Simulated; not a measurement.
The americium ion Am71+, configuration [Ar] 3d6 (the NIST ground configuration). Calculated with a radial shooting solver on a logarithmic mesh with Libxc functionals: scalar-relativistic Kohn-Sham, LDA (Slater exchange, VWN5 correlation), spin-polarised, spherical densities, finite nucleus; open shells are filled with parallel spins first (spin-orbit coupling, left out, can overturn this in heavy ions); Fermi nuclear charge, rms radius 5.9048 fm.

Normalised radial functions P(r) = r R(r), r in bohr:

```
   r/bohr * 3d up (the largest magnitude, 2.92, reaches the edge; | marks zero)
0.0006575 *
 0.000816 *
 0.001005 *
 0.001247 *
 0.001547 *
 0.001921 *
 0.002384 *
 0.002958 *
 0.003642 *
 0.004521 *
  0.00561 *
 0.006963 *
 0.008642 |*
  0.01073 |*
  0.01321 | *
  0.01639 |  *
  0.02034 |     *
  0.02525 |        *
  0.03133 |             *
  0.03889 |                   *
  0.04788 |                            *
  0.05942 |                                     *
  0.07375 |                                               *
  0.09153 |                                                     *
   0.1136 |                                                      *
   0.1399 |                                                *
   0.1736 |                                    *
   0.2154 |                      *
   0.2674 |          *
   0.3318 |   *
   0.4118 |*
```

3d up: eigenvalue -8802.1 eV, 0 radial nodes, <r> = 0.125 bohr, 90 % of the charge inside 0.192 bohr.

Run time: the calculation behind this took 0.12 s on one thread (processor not recorded).
